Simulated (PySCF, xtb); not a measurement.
CH9NOSi3, SMILES [SiH3][C@H]1N[SiH2]O[SiH2]1.

GFN2-xTB in xtb at its own geometry gives an orbital gap of 4.38 eV and a dipole moment of 1.51 D.

The structure is a stationary point at PBE0-D3(BJ)/def2-SVP. The structure was generated by enumeration; whether it is a known compound was not checked. One conformer was computed; it need not be the lowest.

Q: What does PySCF with CAM-B3LYP/def2-TZVP give? (Estimate from the structure and the level; the computed values follow.)

A: gap 9.23 eV (levels -8.24 and 0.99 eV), dipole 1.59 D.
